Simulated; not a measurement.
**Question.** Name a neutral molecule of C, Cl, Si and H with HOMO–LUMO gap (B3LYP/def2-TZVPP) between 7.65 and 7.95 eV and HOMO–LUMO gap (PBE0/def2-TZVPP) between 8.00 and 8.30 eV (PBE0-D4/def2-TZVP geometry).

**Answer.** `CCC([SiH3])Cl` (7.71 eV, 8.17 eV); `CC([SiH3])Cl` (7.70 eV, 8.16 eV); `C[SiH2]CCl` (7.80 eV, 8.29 eV); `[SiH3]C1(Cl)CC1` (7.77 eV, 8.24 eV); `ClC[SiH2]Cl` (7.79 eV, 8.26 eV); `CC(Cl)[SiH2]Cl` (7.81 eV, 8.26 eV). Other molecules can fit too; these were computed, each in one conformer that needn't be the lowest.

B3LYP here is the variant with VWN-RPA as its local correlation; programs differ in this.

Wall times of runs on species here: PBE0-D4/def2-TZVP vibrational analysis (6 runs), 95 s to 4 min each. They ran on 2 to 4 threads of various Arm Neoverse and Intel Xeon processors (where recorded). Some shared hosts; development build.
